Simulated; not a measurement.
Kinetic energies: the exact non-interacting value of the Kohn-Sham orbitals and orbital-free approximations, as 100 (|E| - |E exact|)/|E exact|, negative where the magnitude is too small. Species: Mn+ [Ar] 3d5 4s1; Xe [Xe]; Ti4+ [Ar]. Method: non-relativistic Kohn-Sham, PBE, spin-polarised, spherical densities, point nucleus; computed with a radial shooting solver on a logarithmic mesh with Libxc functionals. Every spin shell is full or empty, so the densities are truly spherical. Functionals are evaluated on that one density, not self-consistently.

| functional | Mn+ | Xe | Ti4+ |
|---|---|---|---|
| exact (hartree) | 1149.59 | 7231.63 | 845.042 |
| Thomas-Fermi | -6.61 | -5.19 | -6.86 |
| von Weizsacker | -47.25 | -59.48 | -44.61 |
| TF + vW/9 | -0.75 | -0.68 | -0.71 |
| TF + vW/5 | +3.94 | +2.92 | +4.22 |
| revAPBEK | +0.37 | +0.27 | +0.43 |
| Perdew 92 | -0.74 | -0.68 | -0.70 |
| Thakkar | -0.38 | -0.61 | -0.29 |
| Pearson | -1.32 | -0.91 | -1.41 |
| LKT | +25.48 | +18.61 | +27.12 |
| DePristo-Kress | -0.07 | -0.12 | -0.03 |

Run times: 3 timed runs behind this took 0.12 to 0.21 s of wall time each, on one thread (processor not recorded).
